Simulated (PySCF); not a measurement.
Precursor series W Cl-NH2. All species are isolated molecules in the gas phase. One relaxed conformer stands for each flexible species; it need not be the lowest.

These are PBE-D3(BJ)/def2-TZVP // r2SCAN-D4/def2-SVP run with PySCF 2.14.0 values and carry that method's errors. 

```
species                                     mean distance from the central atom to its bonded neighbours (Å)  charge on the central atom (Mulliken) (e)  HOMO (eV)  coordination number
------------------------------------------  ----------------------------------------------------------------  -----------------------------------------  ---------  -------------------
0 of 6 Cl replaced by NH2 ([W(Cl)6])                                                              (withheld)                                       0.88      -7.84           (withheld)
2 of 6 Cl replaced by NH2 ([W(Cl)4(NH2)2])                                                             2.217                                       1.01      -6.92                    6
3 of 6 Cl replaced by NH2                                                                              2.167                                 (withheld)      -6.69           (withheld)
4 of 6 Cl replaced by NH2 ([W(Cl)2(NH2)4])                                                             2.121                                       0.98      -6.03                    6
```

**Question.** Fill in the missing entries.

**Answer.** 
- 0 of 6 Cl replaced by NH2 ([W(Cl)6]), mean distance from the central atom to its bonded neighbours (Å): 2.313
- 0 of 6 Cl replaced by NH2 ([W(Cl)6]), coordination number: 6
- 3 of 6 Cl replaced by NH2, charge on the central atom (Mulliken) (e): 1.03
- 3 of 6 Cl replaced by NH2, coordination number: 6
